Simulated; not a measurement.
All-electron atom: the samarium ion Sm3+ in [Xe] 4f4 5f1 (not the ground configuration). Method: scalar-relativistic Kohn-Sham, PBE, spin-polarised, spherical densities, finite nucleus; open shells are filled with parallel spins first (spin-orbit coupling, left out, can overturn this in heavy ions); Fermi nuclear charge, rms radius 5.0819 fm; computed with a radial shooting solver on a logarithmic mesh with Libxc functionals.

Normalised radial functions P(r) = r R(r), r in bohr:

r         4d down   4f up
0.001744   0.0000  0.0000
0.002383   0.0001  0.0000
0.003255   0.0002  0.0000
0.004412   0.0004  0.0000
0.006027   0.0011  0.0000
0.008168   0.0024  0.0000
0.01116    0.0056  0.0000
0.01512    0.0125  0.0001
0.02066    0.0278  0.0004
0.02823    0.0597  0.0011
0.03825    0.1199  0.0033
0.05226    0.2292  0.0094
0.07083    0.3937  0.0247
0.09676    0.6033  0.0617
0.1311     0.7633  0.1381
0.1792     0.7158  0.2833
0.2448     0.2906  0.5096
0.3317    -0.4431  0.7795
0.4532    -1.1524  1.0173
0.6142    -1.3613  1.0961
0.839     -1.0173  0.9726
1.137     -0.5079  0.7172
1.553     -0.1572  0.4263
2.122     -0.0272  0.1944
2.876     -0.0024  0.0650
3.929     -0.0001  0.0135
5.325     0.0000  0.0016
7.275     0.0000  0.0001
9.86      0.0000  0.0000
13.47     0.0000  0.0000

4d down: eigenvalue -171.27 eV, 1 radial node at r = 0.279 bohr, <r> = 0.664 bohr, 90 % of the charge inside 0.995 bohr. 4f up: eigenvalue -45.887 eV, 0 radial nodes, <r> = 0.842 bohr, 90 % of the charge inside 1.40 bohr.

Cost: the calculation behind this took 0.36 s of wall time on one thread (processor not recorded).
